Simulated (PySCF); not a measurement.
# How methods differ on the excitation energy of At

At [Xe] 4f14 5d10 6s2 6p5 (2P) → At [Xe] 4f14 5d10 6s1 6p6 (2S), as a difference of total energies. All numbers are calculated (PySCF 2.14, scalar relativity through the core potential, in aug-cc-pwCVTZ-PP with ECP60MDF). Correlated levels: valence: 5s2 5p6 5d10 frozen; valence and next inner shell: nothing frozen outside the core potential. The calculations carry no spin-orbit coupling.

```csv
method,excitation energy (cm⁻¹)
UHF,118860
LDA,102840
PBE,102400
PBE0,106800
r2SCAN,105310
wB97X-V,109510
LC-wPBE,111570
M06-L,104300
M06,104780
MP2 (valence),105530
SCS-MP2 (valence),103840
MP2 (valence and next inner shell),101310
SCS-MP2 (valence and next inner shell),100110
```

The upper state lies above the first ionisation limit, where it may autoionise and the basis confines it.
